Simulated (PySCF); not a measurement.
Input for PySCF:
```python
from pyscf import gto, scf, solvent

mol = gto.M(
    atom='''
S    -0.89730000    0.41930000    0.50790000
S     0.89160000    0.46690000   -0.47880000
H    -1.53250000   -0.44520000   -0.29410000
H     1.53830000   -0.44100000    0.26510000
''',
    basis='def2-svpd',
    charge=-1,
    spin=1,
    verbose=4,
)

mf = scf.UHF(mol)
mf = mf.PCM()
mf.with_solvent.method = 'IEF-PCM'
mf.with_solvent.eps = 32.613
mf.with_solvent.r_probe = 0.5
mf.kernel()
```

### Question
What does this run give for the Mulliken (on the basis functions themselves) charges in atom order, <S^2>?

### Answer

The Mulliken (on the basis functions themselves) charges in atom order comes out as S1 -0.73, S2 -0.73, H3 0.23, H4 0.23 and the <S^2> is 0.763.

These values belong to the state on which the SCF converged, which isn't shown to be the lowest.
